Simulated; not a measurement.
The fermium ion Fm2+, 98 electrons, occupied as [Xe] 4f14 5d10 5f12 6p6 6f2 (not the ground configuration). All-electron calculation, Dirac Kohn-Sham, PBE, spin-unpolarised, spherical densities, finite nucleus; open shells fill j = l - 1/2 first; Fermi nuclear charge, rms radius 5.89 fm (estimated from 0.836 A^(1/3) + 0.57 fm). Program: a radial shooting solver on a logarithmic mesh with Libxc functionals.

Spin-orbit splittings of the eigenvalues, e(l+1/2) - e(l-1/2), with zeta = 2 splitting/(2l+1) and mean radii in bohr:

| shell | occ. | splitting (eV) | zeta (eV) | <r> j=l-1/2 | <r> j=l+1/2 |
|---|---|---|---|---|---|
| 2p | 6 | 5846 | 3898 | 0.03950 | 0.05089 |
| 3p | 6 | 1376 | 917.5 | 0.1208 | 0.1412 |
| 3d | 10 | 264.5 | 105.8 | 0.1211 | 0.1270 |
| 4p | 6 | 373.6 | 249.0 | 0.2760 | 0.3147 |
| 4d | 10 | 66.33 | 26.53 | 0.3084 | 0.3195 |
| 4f | 14 | 18.42 | 5.263 | 0.3022 | 0.3075 |
| 5p | 6 | 96.56 | 64.37 | 0.5845 | 0.6660 |
| 5d | 10 | 14.29 | 5.715 | 0.7278 | 0.7554 |
| 5f | 12 | 2.110 | 0.6029 | 1.034 | 1.062 |
| 6p | 6 | 16.35 | 10.90 | 1.355 | 1.584 |
| 6f | 2 | 0.05439 | 0.01554 | 4.897 | 4.944 |

Timing: the calculation behind this needed 0.19 s of wall time on one thread of Arm Neoverse V2. The host was shared, so the time is rough.
